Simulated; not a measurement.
The numbers below are computed, except where a source is named.
As4+, configuration [Ar] 3d10 4s1.

Level of theory: scalar-relativistic Kohn-Sham, r2SCAN, spin-polarised, spherical densities, finite nucleus; open shells are filled with parallel spins first; meta-GGA in the generalised Kohn-Sham scheme; Fermi nuclear charge, rms radius 4.0968 fm (a radial shooting solver on a logarithmic mesh with Libxc functionals).

Energy parts (hartree):
| part | energy |
|---|---|
| total | -2257.31898 |
| kinetic | 2300.97438 |
| electron-nucleus | -5387.34685 |
| Hartree | 911.74483 |
| exchange-correlation | -82.69135 |

Orbitals (lengths in bohr, moments of r in powers of bohr):
orbital  occ.  eigenvalue (hartree)     <r^2>       <r^4>
1s up       1             -433.7612  0.002788  0.00002004
1s down     1             -433.7573  0.002788  0.00002004
2s up       1             -56.96647   0.04837    0.004060
2s down     1             -56.96559   0.04838    0.004060
2p up       3             -50.10801   0.03845    0.002976
2p down     3             -50.10621   0.03845    0.002976
3s up       1              -9.04357    0.4103      0.2692
3s down     1              -9.03831    0.4099      0.2678
3p up       3              -6.89315    0.4448      0.3387
3p down     3              -6.88678    0.4433      0.3342
3d up       5              -3.36728    0.5580      0.6938
3d down     5              -3.35506    0.5465      0.6516
4s up       1              -2.13574     3.158       14.73
4s down     0              -2.00301     3.187       15.27

The highest occupied level is 4s up at -58.116 eV. The electron density at the nucleus is 3.596e+04 e/bohr^3 (large components only). Spin moment in Bohr magnetons: 1. For comparison, the ionisation energy in NIST's Atomic Spectra Database is 62.8 eV (measured). In exact Kohn-Sham theory the highest level is minus the ionisation energy, but local and semilocal functionals leave it too shallow, through self-interaction and a potential that decays too fast; potentials with the right tail come closer.

Cost: the calculation behind this took 0.21 s (wall time) on one thread (processor not recorded).
